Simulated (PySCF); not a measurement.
This PySCF input asks for the NMR shieldings of `InChI=1S/C6H11NSeSi/c1-5-9(8,6-2)7(3)4/h1,6,8H,2H2,3-4H3/t9-/m1/s1`; the geometry comes from GFN2-xTB.

```python
import basis_set_exchange as bse
import numpy as np
from pyscf import gto, dft
from pyscf.prop import nmr

atoms = """
C     1.644739    2.541372    0.941353
C     1.187910    1.536172    0.463652
Si    0.463183    0.015363   -0.335976
Se    1.195695    0.010568   -2.535134
C     1.094594   -1.519221    0.558021
C     2.294674   -1.598289    1.106661
N    -1.250048   -0.058900   -0.394828
C    -2.025665    0.579214   -1.426608
C    -1.991600   -0.240376    0.827676
H     2.048869    3.414847    1.367763
H     2.525204   -0.386859   -2.185356
H     0.443675   -2.383292    0.587089
H     2.975107   -0.761862    1.095072
H     2.653248   -2.491486    1.595213
H    -2.356086    1.580293   -1.125778
H    -2.910054   -0.023595   -1.649839
H    -1.431827    0.670542   -2.335838
H    -2.890324   -0.829450    0.628641
H    -1.378865   -0.763954    1.556435
H    -2.297577    0.719591    1.258746
"""
names = dict.fromkeys(["C", "Si", "Se", "N", "H"], "pcSseg-1")
basis = {el: gto.basis.parse(bse.get_basis(n, elements=[el], fmt="nwchem")) for el, n in names.items()}
mol = gto.M(atom=atoms, basis=basis, charge=0, verbose=0)
mf = dft.RKS(mol, xc="PBE0")
mf.grids.level = 2
mf.grids.alignment = dft.numint.BLKSIZE   # the property module wants whole blocks of grid points
mf.conv_tol = 1e-9
mf.kernel()

calc = nmr.RKS(mf)   # GIAO
C = mf.mo_coeff
Co = C[:, mf.mo_occ > 0]
resp = mf.gen_response(singlet=True, hermi=2)
def vind(x):   # induced exchange potential for any number of trial vectors
    d = np.einsum("pi,xij,qj->xpq", C, 2 * x.reshape(-1, C.shape[1], Co.shape[1]), Co, optimize=True)
    return np.einsum("xpq,pi,qj->xij", resp(d - d.transpose(0, 2, 1)), C, Co, optimize=True).ravel()
mo1, _ = nmr.rhf.solve_mo1(calc, with_cphf=vind)
sigma = calc.kernel(mo1)
for i, s in enumerate(sigma):   # ppm
    w = np.linalg.eigvalsh((s + s.T) / 2)
    print("%2d %-2s iso %8.1f  s11 %8.1f  s22 %8.1f  s33 %8.1f" % (i, mol.atom_pure_symbol(i), w.mean(), *w))
```

Problem. What are the results?

Solution. 
```
 0 C  iso     83.9  s11      4.2  s22     14.3  s33    233.2
 1 C  iso     95.8  s11     -8.7  s22      3.9  s33    292.3
 2 Si iso    369.4  s11    327.2  s22    361.6  s33    419.3
 3 Se iso   2077.5  s11   1874.3  s22   1939.6  s33   2418.5
 4 C  iso     39.7  s11    -78.9  s22     36.8  s33    161.1
 5 C  iso     41.8  s11    -88.8  s22     43.2  s33    171.2
 6 N  iso    238.2  s11    219.7  s22    230.4  s33    264.6
 7 C  iso    146.1  s11    125.6  s22    129.7  s33    183.2
 8 C  iso    147.7  s11    123.6  s22    134.3  s33    185.3
 9 H  iso     29.5  s11     24.5  s22     24.7  s33     39.3
10 H  iso     31.5  s11     21.7  s22     26.5  s33     46.4
11 H  iso     25.2  s11     21.8  s22     25.2  s33     28.6
12 H  iso     25.4  s11     20.8  s22     24.6  s33     30.7
13 H  iso     25.2  s11     21.9  s22     24.6  s33     29.0
14 H  iso     29.2  s11     24.7  s22     26.7  s33     36.1
15 H  iso     29.2  s11     24.9  s22     26.1  s33     36.6
16 H  iso     28.9  s11     21.8  s22     32.1  s33     32.9
17 H  iso     29.2  s11     24.7  s22     26.3  s33     36.7
18 H  iso     28.9  s11     23.6  s22     28.5  s33     34.4
19 H  iso     29.2  s11     24.3  s22     27.2  s33     36.1
```

These numbers come from an equivalent density-fitted implementation of the same equations, which agrees with the script to about 0.01 ppm for H and up to a few tenths of a ppm for heavy atoms, so last digits may differ.

Relativistic effects, spin–orbit coupling among them, are left out; they matter for Se and for the light atoms bonded to it.

Size and cost of the density-fitted run: 239 basis functions, 110 s wall time on 1 thread of an Arm Neoverse N1, shared host; peak memory 1 GiB.
